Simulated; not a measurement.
Born–Oppenheimer molecular dynamics of ClF₂H₃Si (7 atoms, charge 0, multiplicity 1). It starts at the highest image of a converged band, a first-order saddle point between two minima.

Computed with RKS PBE/def2-SVPD.

```json
{
  "ensemble": "NVE (velocity Verlet)",
  "time step": "0.5 fs",
  "steps asked": "200",
  "starting velocities drawn for": "300 K",
  "seed": "5377"
}
```

Frames 1 fs apart, positions in Å.

Velocities at 20 fs (Å/ps):

```
Si -3.34 5.98 1.02
H 28.34 -47.83 -6.33
F 5.29 3.84 4.72
F -0.78 -2.22 0.66
H -2.18 2.88 -6.96
H 29.08 -56.66 -4.71
Cl -1.34 -2.71 -3.18
```

```xyz
7
Properties=species:S:1:pos:R:3 time_fs=20 energy_less_start_eV=-0.361 T=858
Si -0.477 0.008 -0.269
H 1.293 -1.096 0.065
F -0.360 -1.422 -1.158
F -1.322 -0.626 0.963
H -1.138 0.926 -1.229
H 1.379 -0.425 0.472
Cl 0.630 1.587 1.119
7
Properties=species:S:1:pos:R:3 time_fs=21 energy_less_start_eV=-0.409 T=932
Si -0.481 0.014 -0.268
H 1.322 -1.145 0.059
F -0.355 -1.418 -1.153
F -1.323 -0.628 0.963
H -1.139 0.929 -1.236
H 1.409 -0.483 0.467
Cl 0.629 1.585 1.115
7
Properties=species:S:1:pos:R:3 time_fs=22 energy_less_start_eV=-0.455 T=1004
Si -0.484 0.021 -0.266
H 1.353 -1.194 0.053
F -0.349 -1.413 -1.149
F -1.324 -0.630 0.964
H -1.141 0.932 -1.243
H 1.441 -0.543 0.463
Cl 0.627 1.581 1.112
7
Properties=species:S:1:pos:R:3 time_fs=23 energy_less_start_eV=-0.500 T=1074
Si -0.487 0.027 -0.264
H 1.385 -1.246 0.048
F -0.344 -1.408 -1.144
F -1.325 -0.632 0.965
H -1.141 0.935 -1.249
H 1.475 -0.603 0.459
Cl 0.625 1.578 1.107
7
Properties=species:S:1:pos:R:3 time_fs=24 energy_less_start_eV=-0.546 T=1145
Si -0.490 0.033 -0.262
H 1.419 -1.300 0.041
F -0.338 -1.402 -1.139
F -1.327 -0.634 0.966
H -1.140 0.938 -1.254
H 1.512 -0.661 0.458
Cl 0.623 1.574 1.103
7
Properties=species:S:1:pos:R:3 time_fs=25 energy_less_start_eV=-0.594 T=1219
Si -0.493 0.039 -0.259
H 1.453 -1.357 0.035
F -0.332 -1.396 -1.134
F -1.329 -0.636 0.967
H -1.139 0.940 -1.258
H 1.551 -0.720 0.458
Cl 0.621 1.570 1.098
7
Properties=species:S:1:pos:R:3 time_fs=26 energy_less_start_eV=-0.643 T=1295
Si -0.496 0.045 -0.256
H 1.489 -1.414 0.029
F -0.325 -1.389 -1.129
F -1.330 -0.638 0.969
H -1.137 0.942 -1.260
H 1.592 -0.778 0.460
Cl 0.619 1.565 1.092
7
Properties=species:S:1:pos:R:3 time_fs=27 energy_less_start_eV=-0.693 T=1372
Si -0.499 0.052 -0.253
H 1.526 -1.471 0.024
F -0.318 -1.381 -1.125
F -1.332 -0.640 0.970
H -1.135 0.944 -1.261
H 1.635 -0.837 0.462
Cl 0.616 1.560 1.087
7
Properties=species:S:1:pos:R:3 time_fs=28 energy_less_start_eV=-0.746 T=1454
Si -0.501 0.058 -0.249
H 1.564 -1.526 0.021
F -0.311 -1.373 -1.120
F -1.334 -0.641 0.971
H -1.133 0.945 -1.260
H 1.680 -0.899 0.463
Cl 0.613 1.555 1.080
7
Properties=species:S:1:pos:R:3 time_fs=29 energy_less_start_eV=-0.801 T=1539
Si -0.504 0.064 -0.245
H 1.603 -1.579 0.020
F -0.304 -1.364 -1.115
F -1.337 -0.642 0.973
H -1.131 0.947 -1.259
H 1.726 -0.962 0.465
Cl 0.610 1.549 1.073
7
Properties=species:S:1:pos:R:3 time_fs=30 energy_less_start_eV=-0.857 T=1625
Si -0.507 0.071 -0.240
H 1.644 -1.632 0.021
F -0.297 -1.355 -1.110
F -1.339 -0.643 0.974
H -1.129 0.949 -1.256
H 1.774 -1.026 0.468
Cl 0.607 1.543 1.066
7
Properties=species:S:1:pos:R:3 time_fs=31 energy_less_start_eV=-0.913 T=1713
Si -0.510 0.077 -0.235
H 1.685 -1.686 0.021
F -0.289 -1.345 -1.105
F -1.341 -0.644 0.975
H -1.129 0.952 -1.253
H 1.824 -1.090 0.472
Cl 0.604 1.537 1.059
```

Of the whole run (100 fs, mean temperature of the second half 2136 K): The conserved energy stayed within 0.031 meV per atom of its start (net change -0.01 meV per atom), so the integration is sound. The kinetic energy rose, since the run started high on the potential surface and went downhill. It ends in pieces (ClF2HSi + H2), so much of that is their flight and rotation, not heat. A run of 0.1 ps of so small a system gives no equilibrium averages. The orbitals stay closed-shell, which can raise the energy where a bond breaks towards radicals; this wasn't checked here.

The run took 4.4 min on 2 threads of Intel(R) Xeon(R) Platinum 8488C (Sapphire Rapids), on a shared host, peak memory 0.17 GiB.
